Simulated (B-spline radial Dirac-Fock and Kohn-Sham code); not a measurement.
Atomic SCF run for Ra⁷⁺

ΔSCF core binding energies without Breit or QED terms, calculated with a radial B-spline solver. Keys: rel is the Hamiltonian (dirac, or spin-free x2c and nr, where L3 and M5 stand for the whole 2p and 3d shells), method is hf or an exchange,correlation pair (spin-unpolarised, also for the hole states), nuc the nuclear model, radius_factor scales its radius, rmax is the box in bohr, h the logarithmic mesh step, order the B-spline order, points the quadrature points per cell, c_factor scales the speed of light, and damp, ndamp, maxit and tol steer the iteration. The run stops when the commutator error falls below 10·tol·max(1, Z/10), or the numerical noise floor, and the energy has settled to about 1e-8 Ha; the virial ratio is −V/T.

Input (task.json):

```json
{"items": [{"Z": 88, "q": 7, "cfg": [[1, 0, 2], [2, 0, 2], [2, 1, 6], [3, 0, 2], [3, 1, 6], [3, 2, 10], [4, 0, 2], [4, 1, 6], [4, 2, 10], [4, 3, 14], [5, 0, 2], [5, 1, 6], [5, 2, 10], [6, 0, 2], [6, 1, 1]], "A": 226, "rrms": 5.7211, "do": "settings", "holes": ["K", "L3", "M5"],
  "settings": [{"rel": "dirac", "method": "hf", "nuc": "fermi", "radius_factor": 1.0, "rmax": 45.0, "h": 0.3, "order": 8, "points": 10, "c_factor": 1.0, "maxit": 60, "damp": 0.5, "ndamp": 3, "tol": 1e-08}]}]}
```

Command: `python xray2_run.py task.json out`

Ground-state iterations:

```
iter   energy (Ha)        error
   1   -25005.81700348  2.92e+00
   2   -25015.81948466  3.73e-01
   3   -25017.08814361  1.28e-01
   4   -25017.18560626  4.59e-02
   5   -25017.19987980  1.12e-02
   6   -25017.20076468  3.14e-03
   7   -25017.20084926  4.80e-04
   8   -25017.20085035  5.62e-05
   9   -25017.20085036  2.15e-06
  10   -25017.20085036  1.68e-07
```

The ground state converged in 10 iterations, with total energy -25017.20085 Ha, virial ratio 1.83611 and highest orbital energy -88.50 eV. ΔSCF binding energies: K (1s) 104633.0 eV, L3 (2p3/2) 15587.4 eV, M5 (3d5/2) 3204.7 eV.
